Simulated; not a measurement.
Values are calculated unless marked as measured or tabulated.
Hs IX, 100 electrons, occupied as [Rn] 5f14. Level of theory: scalar-relativistic Kohn-Sham, PBEsol, spin-polarised, spherical densities, finite nucleus; Fermi nuclear charge, rms radius 5.97 fm (estimated from 0.836 A^(1/3) + 0.57 fm) (a radial shooting solver on a logarithmic mesh with Libxc functionals).

X-ray form factor f0, the Fourier transform of the density (f0(0) = 100):

sin(theta)/lambda (1/angstrom)  f0 (electrons)
0.05                                    99.403
0.1                                     97.665
0.15                                    94.931
0.2                                     91.418
0.25                                    87.373
0.3                                     83.045
0.4                                     74.353
0.5                                     66.479
0.6                                     59.822
0.8                                     49.764
1                                       42.653
1.25                                    36.163
1.5                                     31.160
2                                       23.305

The run behind this took 0.42 s (wall time) on one thread (processor not recorded).
